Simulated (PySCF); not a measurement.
**Electronic absorption of Si(NCO)Me3**

Si(NCO)Me3, C₄H₉NOSi.
Bonds: Si1–N2, Si1–C5, Si1–C9, Si1–C13, N2–C3, C3–O4. Hydrogens: H6, H7, H8 on C5; H10, H11, H12 on C9; H14, H15, H16 on C13.

Level of theory: TDDFT CAM-B3LYP/def2-SVPD, vertical, gas phase, core orbitals frozen in the response (PySCF 2.14.0, density-fitted response routines). Isolated species at its PBE0-D3(BJ)/def2-SVP geometry, gas phase.

**Question.** What does the calculation give for the low-lying excited states?

**Answer.** 

| state | λ (nm) | E (eV) | f | \|μ\| (D) | symmetry | main configurations (H = HOMO, L = LUMO) |
| --- | --- | --- | --- | --- | --- | --- |
| S1 | 167.5 | 7.40 | 0.0000 | 0.01 | – | H-1/H→L+4 (≥26%), H-1/H→L+5 (≥25%) |
| S2 | 166.1 | 7.46 | 0.018 | 0.79 | E | H-1/H→L (≥74%), H-1/H→L+1 (≥14%) |
| S3 | 166.1 | 7.47 | 0.018 | 0.79 | E | H-1/H→L (≥74%), H-1/H→L+1 (≥14%) |
| S4 | 163.1 | 7.60 | 0.0051 | 0.42 | E | H-1/H→L+5 (≥23%), H-1/H→L+4 (≥23%) |
| S5 | 163.1 | 7.60 | 0.0049 | 0.41 | E | H-1/H→L+5 (≥23%), H-1/H→L+4 (≥23%) |
| S6 | 150.6 | 8.23 | 0.058 | 1.37 | E | H-1/H→L+1 (≥49%), H-3/H-2→L (≥23%), H-1/H→L (≥14%) |
| S7 | 150.6 | 8.23 | 0.058 | 1.37 | E | H-1/H→L+1 (≥49%), H-3/H-2→L (≥23%), H-1/H→L (≥14%) |
| S8 | 140.9 | 8.80 | 0.364 | 3.30 | A1 | H-1/H→L+3 (≥44%), H-1/H→L+2 (≥24%) |
| S9 | 137.4 | 9.02 | 0.012 | 0.60 | E | H-1/H→L+2 (≥22%), H-1/H→L+3 (≥22%) |
| S10 | 137.4 | 9.02 | 0.012 | 0.60 | E | H-1/H→L+3 (≥22%), H-1/H→L+2 (≥22%) |

Triplets (Tamm–Dancoff): T1 6.66 eV, H-1/H→L+4 (≥26%), H-1/H→L+5 (≥26%); T2 6.99 eV, H-1/H→L+4 (≥29%), H-1/H→L+5 (≥18%); T3 6.99 eV, H-1/H→L+5 (≥29%), H-1/H→L+4 (≥18%).

The lowest singlet comes at 167 nm (714 kJ/mol) in the vacuum ultraviolet; it is dark (f under 0.0005); its leading configuration is HOMO-1/HOMO→LUMO+4 (≥26%). The strongest level in the table is S8 at 8.80 eV (141 nm, f = 0.364). S2/S3, S4/S5, S6/S7 and S9/S10 lie within about 0.01 eV of each other in each set; the point group C3v has degenerate representations, and within a degenerate level the listed configurations can mix freely. Löwdin shares by element: HOMO (one of a set within 0.03 eV) nitrogen 30%, carbon 24% or more, oxygen 21% (atoms not listed hold the other 26%); LUMO carbon 33% or more, silicon 18% (atoms not listed hold the other 48%). The listed states span 1.62 eV, and the widest gap between neighbours is 0.63 eV (S5 to S6). The oscillator strengths of these states sum to 0.550; summed over the whole spectrum of an exact calculation they would give the number of electrons, 62 (Thomas–Reiche–Kuhn). Of the 10 states listed, 7 reach f = 0.01 and 1 stays under 0.0005. No computed singlet lies in the visible range (380 to 750 nm); the lowest, at 167 nm, stands 4.14 eV above its violet end (3.26 eV). Symmetry labels in C3v follow from the direction of the transition dipole and are given only for states with f of 0.002 or more. Orbitals of the list HOMO-3 to LUMO+2 that lie within 0.01 eV of each other are written together with a slash and their weights summed (≥ marks a lower bound); for degenerate orbitals outside that list single weights are arbitrary. Singlets were solved by full linear response, triplets in the Tamm–Dancoff approximation.

On one thread, Intel Xeon at 2.50 GHz (x86_64), no GPU, shared host with 64 logical CPUs at a one-minute load of 62, this took 2.0 min wall (with the writing of density and orbital grids) and 1.0 GiB of memory at its peak.
